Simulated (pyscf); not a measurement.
**Atom transfer: F–N•–F + difluorosilylene (F–Si:–F) [singlet] → F–Si•(F)–F + :N–F [triplet]**

Gas phase, doublet surface, charge 0. Bonds broken: F1–N2. Bonds formed: F1–Si5. Structures and frequencies: ωB97X-D3(BJ)/def2-SVP in PySCF.

Transition state (Å):

```xyz
6

F      0.0802     1.4185     0.0174
N      1.5490     1.3650    -0.8151
F      2.3616     1.1454     0.1429
F     -1.2634    -0.5495    -0.9967
Si    -1.0808     0.0339     0.5210
F      0.1528    -0.9082     1.0526
```

One imaginary mode, 1104i cm⁻¹; descent along it reached the two sides named.

```json
[
 {"bond": "F1–N2", "change": "breaks", "reactant side (Å)": "1.353", "saddle": "1.689", "product side": "3.0"},
 {"bond": "F1–Si5", "change": "forms", "reactant side (Å)": "2.8", "saddle": "1.876", "product side": "1.613"}
]
```

Electronic energies relative to the separated reactants (kJ/mol):

```json
[
 {"level": "ωB97X-D3(BJ)/def2-TZVP", "barrier": "74.9", "reaction energy": "-153.3", "reverse barrier": "228.2"},
 {"level": "PBE/def2-TZVP", "barrier": "19.0", "reaction energy": "-121.6", "reverse barrier": "140.6"},
 {"level": "r²SCAN/def2-TZVP", "barrier": "11.4", "reaction energy": "-180.6", "reverse barrier": "192.0"},
 {"level": "B3LYP-D3(BJ)/def2-TZVP", "barrier": "36.9", "reaction energy": "-152.1", "reverse barrier": "189.1"},
 {"level": "PBE0-D3(BJ)/def2-TZVP", "barrier": "46.8", "reaction energy": "-159.6", "reverse barrier": "206.4"},
 {"level": "M06-2X/def2-TZVP", "barrier": "64.7", "reaction energy": "-178.6", "reverse barrier": "243.2"},
 {"level": "ωB97M-D3(BJ)/def2-TZVP", "barrier": "74.6", "reaction energy": "-135.6", "reverse barrier": "210.2"},
 {"level": "HF/def2-TZVP", "barrier": "82.7", "reaction energy": "-315.3", "reverse barrier": "398.0"}
]
```

With ωB97M-D3(BJ)/def2-TZVP energies and thermal terms (ideal gas, 1 atm, RRHO with modes under 100 cm⁻¹ raised to 100, one conformer, R ln 2 for chiral ones without a mode under 150 cm⁻¹), in kJ/mol:

```tsv
T (K)	ΔH‡	ΔG‡	ΔH	ΔG
298	74.5	118.0	-134.9	-132.1
600	77.9	160.6	-133.4	-129.9
900	80.9	201.3	-132.0	-128.4
1200	83.7	241.0	-130.7	-127.4
```

The same reactants can also combine to F–N(F)–Si•(F)–F (reaction energy -41.8 kJ/mol at ωB97M-D3(BJ)/def2-TZVP, against -135.6 kJ/mol for the atom transfer). No saddle was found for that addition, so the two barriers can't be compared. This is the saddle that the search found; another between the same sides may lie lower. The angle at the transferred F is 130°. An unrestricted DFT solution here is markedly spin-contaminated.
